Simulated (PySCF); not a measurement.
Electron correlation in Pa⁷⁵⁺ (protactinium, charge +75)

Starting occupation: [Ne] 3s2 3p4, 3p1/2 with m_j = -1/2, +1/2, 3p3/2 with m_j = +1/2, +3/2. Calculation: PySCF 2.14, in an even-tempered Gaussian basis (17 s from 29 bohr⁻², ratio 2.4; 15 p from 38 bohr⁻², ratio 2.4; 4 d from 130 bohr⁻², ratio 2.6; 4 f from 190 bohr⁻², ratio 2.6); X2C-1e with screened-nucleus spin-orbit coupling, Gaussian nucleus. Frozen: 1s2; 14 electrons correlated; the 50 highest virtual spinors left out.

MP2 pair energies summed by pair of shells (mhartree):

| pair | energy | share (%) |
| --- | --- | --- |
| 2p3/2-2p3/2 | -92.93 | 14.3 |
| 2p1/2-2p3/2 | -91.92 | 14.1 |
| 3p1/2-3p3/2 | -49.25 | 7.6 |
| 3p3/2-3s1/2 | -47.49 | 7.3 |
| 2p3/2-3p1/2 | -44.65 | 6.9 |
| 2p3/2-2s1/2 | -43.69 | 6.7 |
| 3p1/2-3s1/2 | -35.52 | 5.5 |
| 2p3/2-3p3/2 | -33.43 | 5.1 |
| 2p3/2-3s1/2 | -31.21 | 4.8 |
| 3p1/2-3p1/2 | -28.58 | 4.4 |
| 2p1/2-2s1/2 | -23.66 | 3.6 |
| 2p1/2-2p1/2 | -22.91 | 3.5 |
| 2p1/2-3p1/2 | -14.72 | 2.3 |
| 2p1/2-3p3/2 | -13.79 | 2.1 |
| 2s1/2-2s1/2 | -13.12 | 2.0 |
| 3s1/2-3s1/2 | -11.80 | 1.8 |
| 2p1/2-3s1/2 | -11.54 | 1.8 |
| 2s1/2-3p1/2 | -11.51 | 1.8 |
| 3p3/2-3p3/2 | -11.06 | 1.7 |
| 2s1/2-3s1/2 | -8.95 | 1.4 |
| 2s1/2-3p3/2 | -8.14 | 1.3 |

Total MP2 correlation energy: -649.86 mhartree.

At this charge the one-electron X2C treatment keeps the bare 1/r₁₂, with no two-electron picture change or Breit term. The effect here is smaller than on the frozen 1s shell.

The PySCF run behind this took 1.5 s of wall time on one thread of Arm Neoverse V2. The host was shared with other jobs, which can slow a run. Work shared with other runs, such as the integrals, isn't counted.
